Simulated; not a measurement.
Total energies of RuCp(CO)2 (C7H5O2Ru) from the program at PBE0-D4/def2-TZVP, gas phase (1 Eh = 27.2114 eV = 2625.5 kJ/mol). The reference geometry is relaxed at PBE-D4/def2-SVP.

```
                 state                    geometry  energy (Eh)
      charge 0 doublet                   reference   -514.86847
      charge 1 singlet                   reference   -514.59650
     charge -1 singlet                   reference   -514.91901
      charge 0 quartet  relaxed at PBE-D4/def2-SVP   -514.77931
free Ru atom (quintet)                           –    -94.79423
 free C atom (triplet)                           –    -37.80537
 free H atom (doublet)                           –     -0.50104
 free O atom (triplet)                           –    -75.01860
```

In the def2 sets Ru takes a core potential; there is no spin–orbit coupling.

Problem. Work out the vertical ionisation energy to the singlet.

Solution. E(charge 1 singlet) − E(charge 0 doublet) = -514.59650 − (-514.86847) = 0.27197 Eh = 7.40 eV. For comparison, −ε of the highest occupied level of the spin that leaves is 5.80 eV at this level, 1.60 eV less.

Problem. Work out the vertical electron affinity, to the singlet.

Solution. E(charge 0 doublet) − E(charge -1 singlet) = -514.86847 − (-514.91901) = 0.05054 Eh = 1.38 eV. The basis lacks diffuse functions, which makes affinities too small.

Problem. Give the fundamental gap IE − EA, the Mulliken electronegativity (IE + EA)/2 and the hardness (IE − EA)/2.

Solution. From the values in Eh: IE − EA = 0.27197 − 0.05054 = 0.22143 Eh = 6.03 eV; (IE + EA)/2 = 4.39 eV; (IE − EA)/2 = 3.01 eV.

Problem. Which of the charge 0 states is lowest, and how far above it are the others?

Solution. The doublet. quartet: -514.77931 − (-514.86847) = 0.08916 Eh = 234.1 kJ/mol.

Problem. What is the binding energy per atom against free atoms?

Solution. Atoms: 1 × (-94.79423) + 7 × (-37.80537) + 5 × (-0.50104) + 2 × (-75.01860) = -511.97422 Eh. Binding: -511.97422 − (-514.86847) = 2.89425 Eh = 78.76 eV, or 5.25 eV for each of 15 atoms (no zero-point energy, no counterpoise term).

At PBE0-D4/def2-TZVP the highest occupied level of the charge -1 singlet lies above zero (up to 0.10 eV). By energy differences its removal costs 1.38 eV (vertical, to the charge 0 doublet, at PBE0-D4/def2-TZVP); self-interaction error and the lack of diffuse functions both raise the level.

Time and hardware: 4 timed runs behind this (PBE0-D4/def2-TZVP single point; inputs of 15 atoms) needed 11 to 37 s of wall time each, on 4 threads of Arm Neoverse V2. Launch command: `dft run in.yaml --threads 4 --pin off --events-out ev --progress --plain --max-ram 6963MiB`. The hosts were shared, so the times are rough. The program was a development build.
